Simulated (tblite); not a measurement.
Input of a run (GFN2-xTB geometry optimisation, gas phase (tblite 0.8.0)), started from a force field or distance geometry:
```
{"job": {"kind": "relax", "xc": "GFN2-xTB", "basis": "xTB"}, "charge": 0, "multiplicity": 2}
F     -0.966200     1.234800    -2.570800
C     -0.206800     0.789700    -1.534900
C      1.013400     0.234700    -1.566600
C      1.504400    -0.107600    -0.251300
C      0.739400    -0.842800     0.809200
C     -0.642100    -1.347600     0.586400
C     -1.439800    -0.424000     0.075600
C     -0.671300     0.858000    -0.117100
C      0.561400     0.641400     0.658300
H      2.608000     0.004900    -0.029700
H      1.262000    -1.168000     1.735400
H     -0.944300    -2.376300     0.834100
H     -2.511000    -0.600500    -0.143000
H     -1.276800     1.735100     0.118500
H      0.965300     1.376300     1.373900
```

Output (eV, eV/Å):
```
step      E/eV     max force
  0    -673.20132    2.678
  1    -673.43913    1.090
  2    -673.49301    0.555
  3    -673.53100    0.819
  4    -673.56560    0.590
  5    -673.59768    0.432
  6    -673.61776    0.349
  7    -673.63439    0.388
  8    -673.64468    0.302
  9    -673.65052    0.200
 10    -673.65422    0.196
 11    -673.65756    0.189
 12    -673.66182    0.182
 13    -673.66611    0.178
 14    -673.67058    0.202
 15    -673.67519    0.199
 16    -673.67920    0.154
 17    -673.68196    0.151
 18    -673.68353    0.089
 19    -673.68434    0.058
 20    -673.68485    0.062
 21    -673.68530    0.065
 22    -673.68575    0.055
 23    -673.68611    0.050
 24    -673.68632    0.032
 25    -673.68643    0.021
 26    -673.68650    0.019
 27    -673.68656    0.018
 28    -673.68659    0.015
 29    -673.68661    0.014
 30    -673.68663    0.014
 31    -673.68665    0.013
 32    -673.68667    0.011
 33    -673.68669    0.013
 34    -673.68671    0.015
 35    -673.68672    0.010
```

Summarise the run.

The energy falls by 0.485 eV over 35 L-BFGS steps, the largest force on an atom goes from 2.68 to 0.010 eV/Å, and the atoms move by 0.129 Å rms after alignment. The bond that changes most is C8–C9 (both ends carbon bonded to 3 C and H), which lengthens by 0.063 Å. Bonds longer at the end by more than 0.005 Å: 5 of 17; shorter: 10. Among the angles that change most is C9–C5–H11, from 115.4° to 122.5°. Among the dihedrals that turn most is C3–C4–C5–H11, from 172° to 154°. The energy never rose by more than 1e-5 eV on the way. The first step brought 49 % of the lowering.

What are the final bond lengths?

F1–C2 1.334 Å, C2=C3 1.314 Å, C3–C4 1.446 Å, C4–C5 1.551 Å, C5–C6 1.461 Å, C6=C7 1.339 Å, C7–C8 1.496 Å, C8–C9 1.535 Å, C2–C8 1.546 Å, C4–C9 1.512 Å, C5–C9 1.508 Å, C4–H10 1.079 Å, C5–H11 1.080 Å, C6–H12 1.075 Å, C7–H13 1.076 Å, C8–H14 1.086 Å, C9–H15 1.078 Å. Numbering counts from 1 in the input's order; the species is `FC1=[C][C@@H]2[C@@H]3C=C[C@H]1[C@H]23` [radical].

On one thread, Arm Neoverse V2 (aarch64), no GPU, shared host with 96 logical CPUs at a one-minute load of 61, this took 0.17 s of wall time.

Its GFN2-xTB frequencies are all real (lowest 158 cm⁻¹).

One conformer stands for the species.

The numbers are calculated, not measured.
